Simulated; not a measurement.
Species: Ra35+. Configuration: [Kr] 4d10 4f7.

Method: scalar-relativistic Kohn-Sham, PBE, spin-unpolarised, spherical densities, point nucleus; computed with a radial shooting solver on a logarithmic mesh with Libxc functionals.

Energy parts (eV):
total: -661727.86
kinetic: 768257.73
electron-nucleus: -1597262.23
Hartree: 177760.14
exchange-correlation: -10483.50

Orbitals (lengths in bohr, moments of r in powers of bohr; <r^-3> diverges for s and p1/2):
orbital,occ.,eigenvalue (eV),<r^-3>
1s,2,-105519.9,-
2s,2,-20426.66,-
2p,6,-17402.85,39450
3s,2,-6004.204,-
3p,6,-5153.540,9480
3d,10,-4372.141,1093
4s,2,-2330.411,-
4p,6,-2038.977,2693
4d,10,-1736.294,293.2
4f,7,-1424.420,69.21

The highest occupied level is 4f at -1424.4 eV. For comparison, the ionisation energy in NIST's Atomic Spectra Database is 1460 eV (theoretical). In exact Kohn-Sham theory the highest level is minus the ionisation energy, but local and semilocal functionals leave it too shallow, through self-interaction and a potential that decays too fast; potentials with the right tail come closer. Summed over all electrons, <r^2> = 3.997 bohr^2, which gives a Langevin (diamagnetic) susceptibility term of -3.17 x 10^-6 cm^3/mol.

Beside tabulated values, note that spin-unpolarised runs miss the spin-polarisation part of the exchange energy of open shells, and scalar-relativistic runs lack spin-orbit coupling.

Time and hardware: the run behind this took 0.12 s (wall time) on one thread (processor not recorded).
